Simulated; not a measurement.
H4GeO4, charge +1, doublet, at a GFN2-xTB geometry (a state made from the parent by changing its charge; the spin is typed, not shown lowest); the program with HF/6-31G.

A correct input:

The program was given this input:
Input:
```yaml
crystal:
  periodic: [false, false, false]
  atoms:
    - {symbol: O, position_ang: [0.34695276, 1.42081914, -0.88142621]}
    - {symbol: Ge, position_ang: [0.00000000, -0.00000000, 0.00000000]}
    - {symbol: O, position_ang: [-1.09352922, 0.42616389, 1.24040058]}
    - {symbol: O, position_ang: [-0.68291413, -1.18704843, -1.02007830]}
    - {symbol: O, position_ang: [1.42949059, -0.65993459, 0.66110393]}
    - {symbol: H, position_ang: [-0.19639553, 1.79994032, -1.58416159]}
    - {symbol: H, position_ang: [-0.86123764, 0.81657735, 2.09270052]}
    - {symbol: H, position_ang: [-1.23581388, -1.92735190, -0.73892018]}
    - {symbol: H, position_ang: [2.29344704, -0.68916578, 0.23038125]}
basis:
  gaussian:
    orbitals: 6-31G
hamiltonian:
  xc: hf
total_charge: 1
magnetization: {spin_polarized: true, initial_magnetization: 1}
```

It converges to -2376.39819 Eh.

Edit:
```diff
 total_charge: 1
-magnetization: {spin_polarized: true, initial_magnetization: 1}
+magnetization: {spin_polarized: true, initial_magnetization: 3}
```

### Question
What does the program do after this edit?

### Answer
3 unpaired electrons were typed, another state of the same parity. The run ends without an error, but with the wrong result: -2376.16431 Eh against -2376.39819 Eh for the correct input (146.8 kcal/mol). Signs: <S^2> 3.76 in place of 0.76.

Edit:
Input:
```diff
   gaussian:
-    orbitals: 6-31G
+  orbitals: 6-31G
 hamiltonian:
```

### Question
What happens when this is run?

### Answer
The block under gaussian lost its indent. The program stops before any SCF cycle: `Error: YAML parse error: error: line 14 column 11: 'gaussian:' is empty; name the basis at 'orbitals', or remove the key`.

Edit:
```diff
   xc: hf
-total_charge: 1
+total_charge: 1.5
 magnetization: {spin_polarized: true, initial_magnetization: 1}
```

### Question
Predict the outcome of the edited job.

### Answer
The charge isn't a whole number. The program stops before any SCF cycle: `Error: invalid value for 'total_charge': a molecule in open space takes a whole number`.

Edit:
Input:
```diff
-    - {symbol: H, position_ang: [2.29344704, -0.68916578, 0.23038125]}
+    - {symbol: H, position_ang: [1.68867752, -0.66870395, 0.53188713]}
 basis:
```

### Question
Predict the outcome of the edited job.

### Answer
Two atoms were placed far too close. The run ends without an error, but with the wrong result: -2372.26787 Eh against -2376.39819 Eh for the correct input (4.13 Eh).
